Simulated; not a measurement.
Computed with an electronic-structure code on PBE0-D4/def2-TZVP structures; ΔE is electronic, products minus reactants. CCSD(T)/CBS is the MP2 limit (def2-TZVPP, def2-QZVPP) plus CCSD(T) − MP2 in def2-TZVPP, frozen cores. This one scheme is used for every species. Functionals use def2-TZVPP. B3LYP here is the variant with VWN-RPA as its local correlation; programs differ in this. One conformer a species, not always the lowest.

`C#C[Si](C)(C)Cl` + PH₃ → `C[Si](C)(P)Cl` + acetylene  (ligand exchange at the Si–C bond)

| level | ΔE (eV) |
| --- | --- |
| r2SCAN-D4 | 0.22 |
| B3LYP-D4 | 0.23 |
| PBE | 0.17 |
| SCS-MP2/def2-QZVPP | 0.28 |

**Question.** What does CCSD(T)/CBS give? (An estimate is asked.)

**Answer.** The program gave: +0.21 eV. The listed levels differ from it by 0.01, 0.02, -0.04, 0.07 eV.

Largest T1 diagnostic among the species: 0.013.

The D4 term adds −0.05 eV with B3LYP and −0.02 eV with PBE0; it sums over pairs of atoms, weighted by their polarisabilities, and B3LYP, whose exchange is more repulsive, gets the larger term. In def2-TZVPP, CCSD(T) changes the Hartree–Fock value by −0.10 eV (the triples alone add −0.01 eV) and MP2 changes it by −0.09 eV.

CCSD(T)/CBS has its own doubt, a few kJ/mol and more with outer-core shells, so smaller differences from it don't rank the levels.

Wall-clock times of runs on species here: MP2/def2-QZVPP single point (2 runs), 3.7 to 20 s each. They ran on 2 to 4 threads of AMD EPYC 7R13 or Intel Xeon 6975P-C, plus one NVIDIA H100 GPU for one of the runs. Shared hosts and GPUs; development build.
